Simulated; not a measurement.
Reactions of BH$_{3}$OZn, SMILES `[BH2][Zn][OH]`.

Calculated with an electronic-structure code (gas phase, PBE0-D4/def2-TZVP geometries, no zero-point term in ΔE). CCSD(T)/CBS adds triple-zeta CCSD(T) − MP2 to the extrapolated MP2 energy (def2 sets, frozen cores). This one scheme is used for every species. Functionals use def2-TZVPP. Elements past krypton have def2 core potentials. For Br, Ta outer-core shells are correlated without core-valence functions, which leaves a few kJ/mol of doubt a bond. Scalar relativity is left out up to krypton. One conformer a species, not always the lowest.

| reaction | r2SCAN-D4 (kcal/mol) | PBE-D4 (kcal/mol) | HF/CBS(def2) (kcal/mol) | B2PLYP (kcal/mol) | CCSD(T)/CBS(def2) (kcal/mol) |
| --- | --- | --- | --- | --- | --- |
| `[BH2][Zn][OH]` + `[NH2][Ta]([F])(=[S])[Cl]` → `[BH2][Zn][F]` + `[NH2][Ta]([OH])(=[S])[Cl]` | -2.5 | -2.2 | -6.2 | -3.0 | -4.0 |
| `[BH2][Zn][OH]` + `C=C(O)[SiH2]C=O` → `O=C[SiH2][Zn][OH]` + `BC(=C)O` | -20.6 | -21.3 | -20.3 | -20.2 | -20.0 |
| `[BH2][Zn][OH]` + `C=C([SiH3])Br` → `BC(=C)Br` + `[OH][Zn][SiH3]` | -17.4 | -17.9 | -17.8 | -17.1 | -16.5 |
| `[BH2][Zn][OH]` + `CC[Si]S` → `C[BH][Zn][OH]` + `C[Si]S` | -18.1 | -17.7 | -14.3 | -16.7 | -15.9 |
| `[BH2][Zn][OH]` + `[SiH3][SiH2]CCl` → `[OH][Zn][CH2]Cl` + `B[SiH2][SiH3]` | 1.5 | 1.2 | 2.9 | 2.2 | 1.9 |
| `[BH2][Zn][OH]` + `BCCN` → `[NH2][Zn][OH]` + `BCCB` | -28.3 | -28.3 | -12.6 | -24.8 | -27.1 |
| `[BH2][Zn][OH]` + `C[B-]1(Cl)OC(C(F)(F)F)=CC(C(F)(F)F)=[O+]1` → `[OH][Zn-]1[O]C(C(F)(F)F)=CC(C(F)(F)F)=[O+]1` + `BB(C)Cl` | 6.2 | 8.8 | -7.8 | 4.5 | 4.0 |
| `[BH2][Zn][OH]` + `CCCO[SiH3]` → `[OH][Zn][SiH3]` + `BOCCC` | -27.4 | -29.8 | -23.4 | -26.6 | -26.3 |
| `[BH2][Zn][OH]` + `[AlH2][SiH2][ZnH]` → `[BH2][Zn][SiH2][ZnH]` + `[OH][AlH2]` | -22.4 | -20.8 | -25.2 | -23.7 | -23.2 |
| `[BH2][Zn][OH]` + `COC1CO1` → `C[O][Zn][OH]` + `BC1CO1` | -18.4 | -17.0 | -20.1 | -19.7 | -20.2 |

Largest T1 diagnostic: 0.020, for `[NH2][Ta]([F])(=[S])[Cl]`.

Wall-clock times of runs on species here (5 to 20 atoms): PBE-D4/def2-TZVPP single point (30 runs), 0.7 to 13 s each on 2 to 11 threads, plus one NVIDIA H100 GPU for 3 of the runs; CCSD(T)/def2-TZVPP single point (19 runs), 2.9 s to 12 min each on 2 to 11 threads, plus one NVIDIA H100 GPU for 2 of the runs. They ran on various AMD EPYC, Arm Neoverse and Intel Xeon processors (where recorded). Some hosts and some GPUs were shared, so the times are rough. The program was a development build.
